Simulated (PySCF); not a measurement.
C₃H₁₁NSi₂.
Geometry (GFN2-xTB, Å), atoms numbered from 1 in this order:
```xyz
17
C3H11NSi2 angstrom
C      2.681   -0.262   -0.233
N      1.476    0.522   -0.348
Si     0.119    0.255    0.675
C     -1.351    1.330    0.098
Si    -2.368   -0.219   -0.372
C     -0.875   -1.298    0.158
H      3.224   -0.260   -1.179
H      2.406   -1.286    0.009
H      3.351    0.105    0.553
H      1.675    1.472   -0.622
H      0.399    0.318    2.121
H     -1.792    1.937    0.883
H     -1.138    1.999   -0.731
H     -3.559   -0.414    0.460
H     -2.734   -0.318   -1.787
H     -1.088   -2.000    0.959
H     -0.431   -1.870   -0.652
```

Method used: TDDFT PBE0/def2-SVPD, vertical, gas phase, core orbitals frozen in the response (PySCF).

Each state is given a Gaussian of 0.25 eV full width at half maximum, with ε(max) = 2.175×10⁸ f / Δν̃ (Δν̃ the width in cm⁻¹). The cross-section is σ = 3.8235×10⁻²¹ ε cm², given in Mb (10⁻¹⁸ cm²). The width is an assumption, not a result. The curve ends short of the highest state used, and states not computed would add to its high-energy end.

(E (eV), σ (Mb)): (5.29, 0.01), (5.33, 0.02), (5.36, 0.04), (5.40, 0.12), (5.43, 0.23), (5.47, 0.51), (5.50, 0.83), (5.54, 1.41), (5.57, 1.91), (5.61, 2.53), (5.64, 2.85), (5.68, 2.97), (5.72, 2.71), (5.75, 2.36), (5.79, 1.86), (5.82, 1.57), (5.86, 1.37), (5.89, 1.34), (5.93, 1.37), (5.96, 1.37), (6.00, 1.27), (6.03, 1.11), (6.07, 0.84), (6.10, 0.64), (6.14, 0.47), (6.17, 0.45), (6.21, 0.60), (6.24, 0.87), (6.28, 1.39), (6.31, 1.85), (6.35, 2.43), (6.38, 2.74), (6.42, 2.94), (6.45, 2.95), (6.49, 2.95), (6.52, 3.10)

(1) Where are the band maxima, and which computed states make them?

(2) Coming from long wavelengths, where does ε first pass 100 L mol⁻¹ cm⁻¹?

(3) On this curve, what absorbance would a 10⁻³ mol/L sample give at 222 nm over a 1 cm path?

Results:

(1) 219 nm (5.67 eV), ε about 780, made up of S1 (99%); 209 nm (5.95 eV), ε about 360, made up of S2 (93%) (hardly more than a shoulder); 193 nm (6.44 eV), ε about 770, made up of S3 (86%) (hardly more than a shoulder) (ε in L mol⁻¹ cm⁻¹; maxima over ε = 5, shares over 10%). At its high-energy end, 6.52 eV, the curve is still rising (ε about 810, from S3, S4 and S5). The states used: S1 5.67 eV (f 0.0072); S2 5.97 eV (f 0.0032); S3 6.40 eV (f 0.0065); S4 6.61 eV (f 0.0022); S5 6.74 eV (f 0.020); S6 7.12 eV (f 0.0013).

(2) At about 227 nm (5.45 eV), 0.21 eV below S1.

(3) 222 nm is 5.585 eV, where ε is about 560 L mol⁻¹ cm⁻¹, so A = ε c l ≈ 0.56 (Beer–Lambert, with the gas-phase spectrum and the assumed width).

The run took 44 s (grids of density and orbitals included) on an Intel Xeon Platinum 8488C with one thread, shared host with 192 logical CPUs at a one-minute load of 122, and the process peaked at 0.86 GiB of memory.

One conformer stands for the species.

Without π bonds the low states are Rydberg-like; a valence basis with one diffuse set may place them up to an eV too high.
